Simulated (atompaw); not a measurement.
**Building the PAW (atompaw) potential for Rb (Z = 37) (PBEsol, scalar-relativistic).**

Input for atompaw 4.2.0.5:

```
Rb 37
GGA-PBESOL scalarrelativistic loggrid 1500 logderivrange -4 5 226
5 5 4 0 0 0
5 0 0
5 1 0
4 2 1
0 0 0
c
c
c
v
v
c
c
v
v
c
v
2
3.00 2.45 2.55 2.90
n
n
y
2.6
n
custom rrkj vanderbiltortho besselshape
bessel
2.60
3.00
1.90
2.70
3.00
3.00
PWSCFOUT
UPFDX 0.0125d0 UPFXMIN -7.d0 UPFZMESH 37.d0
END
```

Command:

```bash
atompaw < Rb.input > Rb.log
```

The program printed (summary file):

```
Completed calculations for Rb (AE)

 Exchange-correlation type: GGA, Perdew-Burke-Ernzerhof modified (PBEsol)

 Radial integration grid is logarithmic
 r0 =   2.3004967E-04 h =   8.5118378E-03   n =      1500 rmax =   8.0000000E+01

 Scalar relativistic calculation

 AEatom converged in 401 iterations
   nz     =  37.00
   delta  =       6.315791087610E-17

 All Electron Orbital energies:
  n  l      occupancy      energy
  1  0      2.0000000E+00 -1.1042782E+03
  2  0      2.0000000E+00 -1.4760489E+02
  3  0      2.0000000E+00 -2.1969221E+01
  4  0      2.0000000E+00 -2.4410072E+00
  5  0      0.0000000E+00 -2.0612012E-01
  2  1      6.0000000E+00 -1.3089308E+02
  3  1      6.0000000E+00 -1.6611025E+01
  4  1      6.0000000E+00 -1.2697907E+00
  5  1      0.0000000E+00 -9.6820614E-02
  3  2      1.0000000E+01 -7.7421730E+00
  4  2      1.0000000E+00 -4.5996578E-02

 Total energy
   Total                    :    -5958.52414677099750

 ---
 Completed calculations for Rb (SC)

 Exchange-correlation type: GGA, Perdew-Burke-Ernzerhof modified (PBEsol)

 Radial integration grid is logarithmic
 r0 =   2.3004967E-04 h =   8.5118378E-03   n =      1500 rmax =   8.0000000E+01

 Scalar relativistic calculation

 SCatom converged in   1 iterations
   nz     =  37.00
   delta  =       2.905803475790E-17

 Valence Electron Orbital energies:
  n  l      occupancy      energy
   4  0      2.0000000E+00 -2.4410072E+00
   5  0      0.0000000E+00 -2.0612012E-01
   4  1      6.0000000E+00 -1.2697907E+00
   5  1      0.0000000E+00 -9.6820618E-02
   4  2      1.0000000E+00 -4.5996578E-02

 Total energy
   Total                    :    -5958.52414677104571
   Valence                  :     -235.92366907131506

 PAW parameters:
       lmax =            2
         rc =    3.0189097798749014
        irc =         1115
   rc_shape =    2.4610655049064842
    rc_vloc =    2.5680772622030954
    rc_core =    2.9178463006649458
   Vloc: truncated form - Vps(r)=A.sin(qr)/r for r<rc
   Projector type: RRKJ pseudization + Vanderbilt ortho.
   Bessel compensation charge shape zeroed at   2.4611E+00

 Number of basis functions     6
 No.   n  nodes  l      Energy         Cp coeff         Occ
  1    4    3    0   -0.2441007E+01 -0.4930666E+00  0.2000000E+01
  2    5    4    0   -0.2061201E+00 -0.4028582E+01  0.0000000E+00
  3    4    2    1   -0.1269791E+01 -0.3086927E+01  0.6000000E+01
  4    5    3    1   -0.9682062E-01 -0.5122148E+02  0.0000000E+00
  5    4    1    2   -0.4599658E-01  0.4750477E+01  0.1000000E+01
  6  999    2    2    0.2600000E+01  0.2933596E+01  0.0000000E+00

 Eigenvalues of overlap operator (in the basis of projectors):
    1        1.09367455E-01
    2        2.20122650E-01
    3        5.12123759E+00
    4        1.55519480E+01
    5        3.13723322E+01
    6        1.10386842E+02

 Orbital leakage outside PAW augmentation regions
   orb  is_core?  %out_of_sphere
   1 0    T           0.00
   2 0    T           0.00
   3 0    T           0.00
   4 0    F           1.00
   5 0    F          88.89
   2 1    T           0.00
   3 1    T           0.00
   4 1    F           4.58
   5 1    F          97.92
   3 2    T           0.00
   4 2    F          89.88

 Summary of PAW energies
   Total valence energy     :   -235.92362933819138
   Smooth energy            :     30.32422748082323
   One center               :   -266.24785681901460
   Smooth kinetic           :     17.16951823267108
   Vloc energy              :     15.06910623345575
   Smooth exch-corr         :     -8.61930055365267
   One-center xc            :   -188.89656090286476
```

The run took about 1.8 min on one core of a shared server CPU.
